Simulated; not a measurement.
**One molecule, several partners**

F⁻ beside different partners, each pair relaxed from a docking trial to one local arrangement, named by its closest contact against the van der Waals radii; a more strongly bound one may exist. Pairs that react, share a proton or have a doubtful reference are left out. Counterpoise interaction energies from the frozen fragments; negative means bound. Gas-phase electronic energies, without zero-point energy, by CCSD(T) at an estimated basis limit (MP2 extrapolated from triple and quadruple zeta, plus CCSD(T) − MP2 in triple zeta); the program, def2-TZVPPD and QZVPPD, frozen cores, core potentials past krypton, on PBE0-D4/def2-TZVP (TZVPD for anions) structures. Extrapolation: Hartree–Fock as exp(−7.88 √X), correlation as X^−2.97.

| partner | closest contact, atom of F⁻ first (Å) | Hartree–Fock limit (kcal/mol) | interaction energy (kcal/mol) |
| --- | --- | --- | --- |
| C₃H₆ (SMILES C1CC1) | F···H 2.35 | -8.63 | -11.74 |
| C₂H₆ (SMILES CC) | F···H 1.81 | -5.18 | ? |
| CH₃I (SMILES CI) | F···H 1.51 | -18.34 | -21.24 |
| C₂H₄ (SMILES C=C) | F···H 1.67 | -9.61 | -11.72 |
| NH₃ | F···H 1.56 | -15.18 | -17.88 |
| CH₂F₂ (SMILES FCF) | F···H 1.61 | -20.40 | -21.84 |

Question: What is the interaction energy with C₂H₆ (SMILES CC)? (Judge from chemistry; the value comes from the calculation.)

Answer: Computed: -7.98 kcal/mol. It counts from the two fragments frozen as in the pair.

T1 diagnostic: at most 0.023. The filled d shells of I are correlated in sets not built for that, so values that involve them are less sure.

For scale, one of the runs: CCSD(T)/def2-TZVPPD, 253 basis functions, launched by `dft run in.yaml --threads 4 --pin off --events-out ev --progress --plain --max-ram 9574MiB`. Time: 67 s of wall clock on 4 CPU threads of an Intel Xeon Platinum 8488C; the host was shared. Peak host memory: 5.9 GiB.
